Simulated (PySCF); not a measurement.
chlorotrifluoromethane (CClF3), SMILES C(F)(Cl)(F)F. Atoms are numbered in the order given.

```xyz
5

F      1.0780    -0.6224     0.8134
C      0.0000     0.0000     0.3563
F     -1.0780    -0.6224     0.8134
F      0.0000     1.2448     0.8134
Cl     0.0000     0.0000    -1.4176
```
Charge 0, spin multiplicity 1.

The structure is a stationary point at B3LYP-D3(BJ)/def2-SVP.

Method: CAM-B3LYP/def2-TZVP (PySCF).

ESP charges are fitted to the potential on shells at 1.4 to 2.0 van der Waals radii. Atomic charges (e):

```csv
atom,IAO,Mulliken,meta-Löwdin,ESP fit
F1,-0.26,___,-0.25,-0.07
C2,0.82,___,0.79,0.23
F3,-0.26,___,-0.25,-0.07
F4,-0.26,___,-0.25,-0.07
Cl5,-0.03,___,-0.04,-0.02
```

Task: Some entries are withheld; supply them. (Estimate from the structure and the level; the computed values follow.)

Result: 
- F1, Mulliken: -0.14
- C2, Mulliken: 0.45
- F3, Mulliken: -0.14
- F4, Mulliken: -0.14
- Cl5, Mulliken: -0.04

Computed Mayer and Wiberg (Löwdin basis) orders of the bonds:
```csv
bond,Mayer,Wiberg
F1–C2,1.17,1.84
C2–F3,1.17,1.84
C2–F4,1.17,1.84
C2–Cl5,1.21,1.69
```
